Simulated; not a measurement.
Program: an electronic-structure code.

Input file:

```yaml
crystal:
  periodic: [false, false, false]
  atoms:
    - { symbol: Si, position_ang: [-0.255671, 0.294938, 0.127821] }
    - { symbol: "N", position_ang: [-0.191383, 0.213123, 1.854116] }
    - { symbol: H, position_ang: [-0.435537, 1.023187, 2.423024] }
    - { symbol: H, position_ang: [0.588661, -0.332247, 2.236252] }
    - { symbol: H, position_ang: [0.987386, 0.667452, -0.618942] }
    - { symbol: H, position_ang: [-1.369097, 1.249484, -0.19966] }
    - { symbol: O, position_ang: [-0.530051, -1.271409, -0.476952] }
    - { symbol: H, position_ang: [-1.3553, -1.649954, -0.112034] }
    - { symbol: O, position_ang: [1.499913, -2.241116, 1.374649] }
    - { symbol: H, position_ang: [0.913527, -2.151443, 0.584127] }
    - { symbol: H, position_ang: [0.970753, -2.807314, 1.970302] }
basis:
  gaussian: { orbitals: "6-31G*" }
hamiltonian:
  xc: pbe
neb:
  order_check: false
  images: 5
  f_tol: 0.03
  max_iterations: 8
  max_displacement: 0.5
  optimiser: cg
  final_atoms:
    - { symbol: Si, position_ang: [0.36640679, -0.32557872, -0.65619958] }
    - { symbol: "N", position_ang: [-0.55167767, -0.61306905, 2.61943833] }
    - { symbol: H, position_ang: [-0.93883593, -1.32115138, 3.25271777] }
    - { symbol: H, position_ang: [-0.53078731, 0.27042588, 3.14041764] }
    - { symbol: H, position_ang: [0.33382853, -0.65356583, -2.11971975] }
    - { symbol: H, position_ang: [0.77733359, 1.10124241, -0.4322562] }
    - { symbol: O, position_ang: [-1.13462479, -0.70353547, -0.07330693] }
    - { symbol: H, position_ang: [-1.14305713, -0.61112781, 0.93503537] }
    - { symbol: O, position_ang: [1.61381535, -1.16009532, 0.13152372] }
    - { symbol: H, position_ang: [1.60374811, -2.11537251, -0.07357805] }
    - { symbol: H, position_ang: [0.42705146, -0.8734712, 2.43863069] }
  initial_path: idpp
```

Command:

```bash
$ dft run input.yaml --threads 1 --pin off --max-ram 2048MiB --backend cpu --events-out ev --progress --plain --runs-dir out
```

Task: What happens when this is run?

Result: The input was rejected before any iteration.

```
Error: YAML parse error: error: line 25 column 14: unknown variant `cg`, expected one of quadratic_models, fire, lbfgs
  --> <input>:25:14
   |
23 |   max_iterations: 8
24 |   max_displacement: 0.5
25 |   optimiser: cg
   |              ^ unknown variant `cg`, expected one of quadratic_models, fire, lbfgs
26 |   final_atoms:
27 |     - { symbol: Si, position_ang: [0.36640679, -0.32557872, -0.65619958] }
```

Cost: the PBE/6-31G* path search behind this (11 atoms in its input) lasted 0.02 s of wall time on one thread of Arm Neoverse V2. The host was shared, so the time is rough. The program was a development build.
